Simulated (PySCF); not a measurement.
Dipole moment (D) of eight silicon and germanium compounds: PBE beside PBE0, computed with PySCF for isolated molecules in the bases named; differences from unrounded values. The eight are the first of their class met in an unordered collection, after screening for sound electronic states; none was chosen by its value, except that the dipole had to exceed 0.05 D. Each molecule has one DFT geometry for both levels.

```
molecule                                               basis  PBE0   PBE  difference
-------------------------------------------------  ---------  ----  ----  ----------
CH7BO2Si, SMILES C[SiH2]B(O)O                      def2-TZVP  0.90  0.91        0.01
C2H6FNOSi, SMILES N[SiH2]O/C=C/F                   def2-TZVP  2.36  2.32       -0.04
ClFH4SSi2, SMILES F[SiH2]S[SiH2]Cl                 def2-TZVP  0.25  0.24       -0.01
Ge(H)2(Et)(OH) (C2H8GeO), SMILES C[CH2][GeH2][OH]  def2-TZVP  1.94  1.84       -0.10
C2H9NOSi2, SMILES C(/C=N\[SiH3])O[SiH3]            def2-TZVP  1.25  1.16       -0.09
Si(H)3(OAc) (C2H6O2Si), SMILES CC(=O)O[SiH3]       def2-TZVP  1.79  1.73       -0.06
C₂H₇FOSi₂, SMILES C=C[Si@@H](F)O[SiH3]             def2-TZVP  1.89  1.79       -0.10
C2H6ClFSi, SMILES F[C@@H](Cl)C[SiH3]               def2-TZVP  2.22  2.13       -0.10
```

PBE lies below PBE0 in 7 and above it in 1 of the eight; the mean signed difference is -0.06 and the largest -0.10 D.
